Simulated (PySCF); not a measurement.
B(H)(F)2(HOMe) (CH5BF2O), SMILES CO.B(F)F (of its parts, which are bonded in the computed structure), neutral, multiplicity 1.

Geometry optimised at PBE-D3(BJ)/def2-SVP.

These are PySCF 2.14.0 with PBE-D3(BJ)/def2-SVP values and carry that method's errors.

Frequencies are harmonic and unscaled.

```tsv
mode	ν (cm⁻¹)	IR (km/mol)	moving atoms (share of kinetic energy)
1	63	2.4	F 37 %, H 26 %, C 25 %, O 12 %
2	148	1.7	H 90 %
3	181	0.9	C 39 %, F 29 %, H 22 %, O 9 %
4	299	25.5	F 48 %, O 24 %, H 21 %
5	333	61.0	O 61 %, F 14 %, B 13 %, H 12 %
6	461	62.7	F 51 %, B 37 %, H 9 %
7	573	31.0	F 36 %, B 32 %, H 20 %, O 11 %
8	631	103.0	H 67 %, F 15 %, O 12 %
9	955	197.3	C 36 %, H 31 %, O 26 %
10	1027	18.3	H 43 %, B 28 %, F 27 %
11	1034	22.5	H 67 %, F 13 %, B 9 %
12	1041	41.1	H 78 %, F 9 %
13	1107	98.3	H 42 %, B 27 %, O 15 %, F 11 %
14	1132	6.9	H 75 %, C 18 %
15	1280	184.7	H 45 %, B 35 %
16	1313	144.9	H 53 %, B 30 %
17	1396	2.3	H 88 %, C 10 %
18	1413	1.3	H 94 %
19	1434	11.8	H 97 %
20	2500	235.2	H 91 %, B 9 %
21	2988	21.6	H 98 %
22	3091	9.1	H 90 %, C 10 %
23	3126	0.6	H 90 %, C 10 %
24	3680	79.5	H 94 %
```
